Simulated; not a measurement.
Task: Bh2+, configuration [Rn] 5f14 6d4 7s1. All-electron calculation, Dirac Kohn-Sham, BLYP, spin-unpolarised, spherical densities, point nucleus; open shells are shared between the two j in proportion to 2j + 1; speed of light set to 274.072 atomic units (2 times the physical value, a model run). Program: a radial shooting solver on a logarithmic mesh with Libxc functionals.

Spin-orbit splittings of the eigenvalues, e(l+1/2) - e(l-1/2), with zeta = 2 splitting/(2l+1) and mean radii in bohr:

| shell | occ. | splitting (eV) | zeta (eV) | <r> j=l-1/2 | <r> j=l+1/2 |
|---|---|---|---|---|---|
| 2p | 6 | 1420 | 946.6 | 0.04616 | 0.04884 |
| 3p | 6 | 333.6 | 222.4 | 0.1302 | 0.1348 |
| 3d | 10 | 87.32 | 34.93 | 0.1159 | 0.1174 |
| 4p | 6 | 92.75 | 61.83 | 0.2863 | 0.2947 |
| 4d | 10 | 22.66 | 9.064 | 0.2865 | 0.2892 |
| 4f | 14 | 7.179 | 2.051 | 0.2686 | 0.2699 |
| 5p | 6 | 25.18 | 16.79 | 0.5891 | 0.6067 |
| 5d | 10 | 5.355 | 2.142 | 0.6487 | 0.6551 |
| 5f | 14 | ? | ? | 0.7935 | 0.7984 |
| 6p | 6 | 4.315 | 2.877 | 1.362 | 1.414 |
| 6d | 4 | 0.5196 | 0.2078 | 1.900 | 1.928 |

Estimate the 5f splitting.

Result: 1.133 eV (zeta = 0.3238 eV).

Timing: the run behind this needed 0.3 s (wall time) on one thread (processor not recorded).
